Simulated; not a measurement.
Reactions of C$_{2}$H$_{7}$BO, SMILES `BOCC`.

Calculated with an electronic-structure code (gas phase, PBE0-D4/def2-TZVP geometries, no zero-point term in ΔE). CCSD(T)/CBS is the MP2 limit (def2-TZVPP, def2-QZVPP) plus CCSD(T) − MP2 in def2-TZVPP, frozen cores. This one scheme is used for every species. DFT in def2-TZVPP. B3LYP here is the variant with VWN-RPA as its local correlation; programs differ in this. Elements past krypton have def2 core potentials. For As, Ga, Ge, In outer-core shells are correlated without core-valence functions, which leaves a few kJ/mol of doubt a bond. Scalar relativity is left out up to krypton. One conformer a species, not always the lowest.

| reaction | B3LYP-D4 (eV) | r2SCAN-D4 (eV) | HF/CBS(def2) (eV) | CCSD(T)/CBS(def2) (eV) |
| --- | --- | --- | --- | --- |
| `BOCC` + `[NH2][GeH3]` → `B[NH][GeH3]` + ethanol | 0.05 | 0.05 | 0.10 | 0.04 |
| `BOCC` + `N[AsH2]` → `CC[AsH]N` + `BO` | -0.49 | -0.52 | -0.40 | -0.60 |
| `BOCC` + `[Cl][In]([Cl])[GeH3]` → `CCOBCl` + `[Cl][InH][GeH3]` | 0.33 | 0.27 | 0.44 | 0.35 |
| `BOCC` + `NBBF` → `CCOBF` + `BBN` | -0.13 | -0.18 | -0.22 | -0.10 |
| `BOCC` + `N[CH2][GaH][OH]` → `[BH2][GaH][OH]` + `CCOCN` | 1.89 | 1.85 | 1.73 | 1.87 |
| `BOCC` + `[OH][GeH3]` → `B[O][GeH3]` + ethanol | 0.06 | 0.07 | 0.02 | 0.06 |
| `BOCC` + `CCCC(C)O` → `BCC(C)O` + diethyl ether | 1.84 | 1.82 | 1.79 | 1.88 |
| `BOCC` + `C[SiH2]O` → `CCC[SiH2]O` + `BO` | -0.17 | -0.18 | -0.08 | -0.24 |
| `BOCC` + `[NH2][Al]([NH2])[OH]` → `C[NH][Al]([NH2])[OH]` + `BOC` | 0.56 | 0.61 | 0.58 | 0.62 |
| `BOCC` + `N[Si](N)(O)Cl` → `CCOBO` + `N[SiH](N)Cl` | -0.20 | -0.21 | -0.20 | -0.17 |

Largest T1 diagnostic: 0.015, for `[BH2][GaH][OH]`.

Wall-clock times of runs on species here (5 to 18 atoms): PBE0-D4/def2-TZVPP single point (29 runs), 0.4 to 5.5 s each on 2 to 4 threads, plus one NVIDIA H100 GPU for one of the runs; PBE0-D4/def2-TZVP vibrational analysis (21 runs), 11 s to 2.7 min each on 2 to 4 threads. They ran on various AMD EPYC, Arm Neoverse and Intel Xeon processors (where recorded). Some hosts and some GPUs were shared, and the program was a development build.
